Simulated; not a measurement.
Reactions of CH7AlBN (`CN[BH][AlH2]`).

Computed with an electronic-structure code on PBE0-D4/def2-TZVP structures; ΔE is electronic, products minus reactants. CCSD(T)/CBS is the MP2 limit (def2-TZVPP, def2-QZVPP) plus CCSD(T) − MP2 in def2-TZVPP, frozen cores. This one scheme is used for every species. Functionals use def2-TZVPP. For Ge outer-core shells are correlated without core-valence functions, which leaves a few kJ/mol of doubt a bond. Scalar relativity is left out up to krypton. One conformer a species, not always the lowest.

| reaction | ωB97M-V (eV) | CCSD(T)/CBS(def2) (eV) |
| --- | --- | --- |
| `CN[BH][AlH2]` + `C[SiH](F)CF` → `FC[SiH](F)[AlH2]` + `CBNC` | -0.08 | -0.10 |
| `CN[BH][AlH2]` + `O[SiH2][O][GeH3]` → `CN[BH][GeH3]` + `O[SiH2][O][AlH2]` | -1.62 | -1.64 |
| `CN[BH][AlH2]` → `[BH2][Al]([CH3])[NH2]` | -0.25 | -0.30 |
| `CN[BH][AlH2]` + `N[SiH2]O[SiH3]` → `[AlH2][NH][SiH2]O[SiH3]` + `BNC` | -1.49 | -1.47 |
| `CN[BH][AlH2]` + `CC1(F)C=C1` → `C[C]1([AlH2])C=C1` + `CNBF` | -1.92 | -1.95 |
| `CN[BH][AlH2]` + `C=C([SiH3])OC` → `C=C([BH][AlH2])OC` + `CN[SiH3]` | 0.94 | 0.93 |
| `CN[BH][AlH2]` + `F[SiH2]P` → `[AlH2][SiH2]P` + `CNBF` | -0.44 | -0.42 |

Largest T1 diagnostic: 0.014, for `[AlH2][SiH2]P`.

Wall-clock times of runs on species here: CCSD(T)/def2-TZVPP single point (19 runs), 3.8 s to 21 min each. They ran on 2 to 4 threads of various AMD EPYC, Arm Neoverse and Intel Xeon processors (where recorded), plus one NVIDIA H100 GPU for one of the runs. Some shared hosts and GPUs; development build.
